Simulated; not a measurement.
Worked example: the barrier

An elementary step of C₂H₇AlO₂, singlet (C₂H₇AlO₂ ([CH3][O][Al]([CH3])[OH]) → AlHO ([OH][Al]) + CH₂O ([CH2][O]) + CH₄; bonds formed: C2–H5; bonds broken: Al1–C2, Al1–O3, C4–H5). “Start” is the structure reached by relaxing down from the saddle towards the reactants; PBE0-D4/def2-TZVP structures. The saddle:

Al1  (-0.621, 0.627, 1.226)
C2  (1.506, -0.848, 0.130)
O3  (-1.216, 0.609, -0.451)
C4  (-0.549, 0.007, -1.419)
H5  (0.537, -0.467, -0.679)
O6  (-1.615, 1.450, 2.338)
H7  (1.986, -1.330, -0.726)
H8  (1.295, -1.594, 0.888)
H9  (2.165, -0.083, 0.525)
H10  (-0.985, -0.918, -1.807)
H11  (-0.065, 0.658, -2.152)
H12  (-2.439, 1.887, 2.127)
(Å)

Program: an electronic-structure code. Basis: def2-TZVPP and def2-QZVPP. Cores are frozen in the correlated methods.

Energies in eV:

| quantity | saddle | start |
| --- | --- | --- |
| Hartree–Fock, triple zeta (X = 3) | -12829.44655 | -12835.06082 |
| Hartree–Fock, quadruple zeta (X = 4) | -12829.95649 | -12835.57499 |
| MP2 correlation, X = 3 | -26.20754 | -24.76902 |
| MP2 correlation, X = 4 | -28.03695 | -26.61102 |
| CCSD(T) correlation, X = 3 | -28.07068 | -26.61639 |

Q: Work out the barrier at the basis limit: extrapolate Hartree–Fock as E(X) = E∞ + A exp(−7.88 √X) and the MP2 correlation as E(X) = E∞ + B X^−2.97 (the exponents that Neese and Valeev fitted for def2-TZVPP and QZVPP), then add CCSD(T) − MP2 in triple zeta.

A: Each step is linear, so take the differences first (saddle − start): Hartree–Fock 5.61427 (X = 3) and 5.61850 (X = 4); MP2 correlation -1.43852 and -1.42593; CCSD(T) correlation -1.45429.
Two points give E∞ = E(4) + w [E(4) − E(3)], with w = 1/(exp(7.88 (2 − √3)) − 1) = 0.1377 for Hartree–Fock and w = 1/((4/3)^2.97 − 1) = 0.7407 for the correlation.
Hartree–Fock: 5.61850 + 0.1377 × 0.00423 = 5.6191 eV.
MP2 correlation: -1.42593 + 0.7407 × 0.01259 = -1.4166 eV.
CCSD(T) − MP2: -1.45429 − (-1.43852) = -0.0158 eV.
Sum: 5.6191 + (-1.4166) + (-0.0158) = 4.1867 eV, or 96.55 kcal/mol. Plain CCSD(T) in triple zeta gives 4.1600 eV, so the larger basis shifts the result by 0.0267 eV.

No T1 diagnostic of these runs exceeds 0.021. The restricted Hartree–Fock reference is unstable towards an unrestricted one at one or more of these structures. A large double-excitation amplitude points to some diradical character; no triplet was computed.

Labels in which every atom is bracketed show which atoms are joined, not bond orders.

For scale, one of the runs: CCSD(T)/def2-TZVPP, 264 basis functions, launched by `dft run in.yaml --threads 8 --pin off --events-out ev --progress --plain --max-ram 19148MiB`. Time: 110 s of wall clock on 8 CPU threads of an Arm Neoverse V1; the host was shared. Peak host memory: 6.5 GiB.
